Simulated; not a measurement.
Results of a calculation; reference values are marked as such.
Sum of <r^2> over all electrons (bohr^2) across the periodic table, ions of charge +4 in their NIST ground configurations, period by period with the f blocks last; some elements are not shown. Code: a radial shooting solver on a logarithmic mesh with Libxc functionals. Model: scalar-relativistic Kohn-Sham, PBEsol, spin-unpolarised, spherical densities, finite nucleus; Fermi nuclear charge, rms radius of each element as measured or else 0.836 A^(1/3) + 0.57 fm.

C 0.195  N 1.45  O 2.15  F 2.48  Ne 2.68
Mg 2.88  Al 2.91  Si 2.92  P 5.32  S 6.92  Cl 8.29  Ar 9.19
K 9.76  Ca 10.1  Sc 10.3  Ti 10.4  V 10.7  Cr 10.9  Mn 11.0  Fe 11.0  Co 11.0  Ni 11.0  Cu 10.9  Zn 10.9  Ga 10.8  Ge 10.7  As 12.5  Se 14.0  Br 15.8  Kr 17.1
Rb 18.1  Sr 18.8  Zr 19.6  Nb 20.9  Mo 21.7  Tc 22.3  Ru 22.6  Rh 22.8  Pd 22.9  Ag 22.9  Cd 22.9  In 22.8  Sn 22.6  Sb 24.8  Te 26.6  I 28.9  Xe 30.7
Cs 32.2  Ba 33.3  Lu 29.1  Hf 28.7  Ta 30.1  W 31.2  Re 32.0  Os 32.6  Ir 33.1  Pt 33.5  Au 33.7  Hg 33.8  Tl 33.9  Pb 33.9  Bi 35.8  Po 37.3  At 40.0  Rn 42.2
Fr 43.9  Ra 45.4  Lr 43.2  Rf 42.7  Db 44.4  Sg 45.8  Bh 46.9  Hs 47.8
La 34.1  Ce 34.7  Pr 34.3  Nd 33.8  Pm 33.4  Sm 32.9  Eu 32.4  Gd 32.0  Tb 31.6  Dy 31.1  Ho 30.7  Er 30.3  Tm 29.9  Yb 29.5
Ac 46.5  Th 47.4  Pa 47.5  U 47.4  Np 47.2  Pu 46.9  Am 46.5  Cm 46.2  Bk 45.8  Cf 45.4  Es 44.9  Fm 44.5  Md 44.1  No 43.6

Timing: 101 timed runs behind this took 0.04 to 4.7 s of wall time each (median 0.15 s), on one thread (processor not recorded).
